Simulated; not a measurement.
All-electron atom: Se4+ in [Ne] 3s2 3p5 3d10 4s2 5s1 (not the ground configuration).

Calculated with a radial shooting solver on a logarithmic mesh with Libxc functionals: scalar-relativistic Kohn-Sham, PBE, spin-polarised, spherical densities, finite nucleus; open shells are filled with parallel spins first; Fermi nuclear charge, rms radius 4.14 fm.

Energy parts (eV):
part                       energy
total                  -65832.281
kinetic                 67184.105
electron-nucleus      -156629.128
Hartree                 25933.169
exchange-correlation    -2320.426

Orbitals (lengths in bohr, moments of r in powers of bohr; r(max) is where P^2 peaks; r(90%) holds 90 % of the orbital's charge):
| orbital | occ. | eigenvalue (eV) | <r> | r(max) | r(90%) |
|---|---|---|---|---|---|
| 1s up | 1 | -12587.01 | 0.04408 | 0.02880 | 0.0788 |
| 1s down | 1 | -12586.19 | 0.04408 | 0.02880 | 0.0788 |
| 2s up | 1 | -1684.200 | 0.1958 | 0.1644 | 0.303 |
| 2s down | 1 | -1683.663 | 0.1958 | 0.1644 | 0.303 |
| 2p up | 3 | -1491.372 | 0.1710 | 0.1316 | 0.279 |
| 2p down | 3 | -1490.527 | 0.1710 | 0.1317 | 0.279 |
| 3s up | 1 | -286.6305 | 0.5682 | 0.5001 | 0.845 |
| 3s down | 1 | -284.7130 | 0.5689 | 0.5003 | 0.846 |
| 3p up | 3 | -225.8335 | 0.5804 | 0.4973 | 0.884 |
| 3p down | 2 | -223.9483 | 0.5814 | 0.4976 | 0.886 |
| 3d up | 5 | -125.0860 | 0.6008 | 0.4465 | 0.983 |
| 3d down | 5 | -123.4681 | 0.6026 | 0.4464 | 0.987 |
| 4s up | 1 | -70.4844 | 1.508 | 1.359 | 2.18 |
| 4s down | 1 | -69.9913 | 1.510 | 1.363 | 2.19 |
| 5s up | 1 | -30.4576 | 3.166 | 3.073 | 4.43 |
| 5s down | 0 | -28.8247 | 3.101 | 3.021 | 4.35 |

The highest occupied level is 5s up at -30.458 eV. The spin density at the nucleus is 12.31 e/bohr^3 (1s -1.33, 2s 0.49, 3s 0.82, 4s 0.23, 5s 12.10). The density falls to 0.001 e/bohr^3 at r = 4.17 bohr. The electron density at the nucleus is 4.034e+04 e/bohr^3 (large components only).

The calculation behind this took 0.24 s on one thread (processor not recorded).
